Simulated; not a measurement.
An input meant for Mg₅S₄I₂ (charge 0, singlet).

```yaml
crystal:
  periodic: [false, false, false]
  atoms:
    - {symbol: S, position_ang: [-2.175878, -1.020933, 1.466653]}
    - {symbol: S, position_ang: [1.105039, -0.851956, -0.342824]}
    - {symbol: S, position_ang: [-1.973915, 1.890098, -1.703936]}
    - {symbol: S, position_ang: [1.172315, 2.218894, 1.225805]}
    - {symbol: Mg, position_ang: [-2.839946, 0.015073, -0.681499]}
    - {symbol: Mg, position_ang: [-0.857402, -2.209473, -0.190140]}
    - {symbol: Mg, position_ang: [-0.184610, 0.274513, 1.603731]}
    - {symbol: Mg, position_ang: [2.869892, 0.559303, 0.732736]}
    - {symbol: Mg, position_ang: [0.182495, 1.539421, -0.943092]}
    - {symbol: I, position_ang: [-2.685929, -2.499422, -2.159372]}
    - {symbol: I, position_ang: [5.387941, 0.084493, 0.991949]}
basis:
  gaussian: {orbitals: def2-SVPD, final_grid: {core_spheres: 20, valence_spheres: 16, degree: 47}}
magnetization: {spin_polarized: true, initial_magnetization: 1}
hamiltonian: {xc: {name: rPW86-PBE}, pseudopotentials: {relativity: scalar}}
scf: {omitted_lower_state_checks: [starts]}
output: {forces: true}
```

```sh
$ dft run in.yaml --threads 4 --pin off --events-out ev --progress --plain --max-ram 6963MiB
```

It prints (some lines left out):

```
Error: a molecule whose nuclei and cores have a total charge of 174 cannot have a net charge of 0 together with 1 unpaired electrons
```

In this input the number of unpaired electrons doesn't fit the electron count. The program refused the input.

Timing: the run behind this (11 atoms in its input) lasted 0.05 s of wall time on 4 threads of Arm Neoverse V1. The host was shared, so the time is rough. The program was a development build.
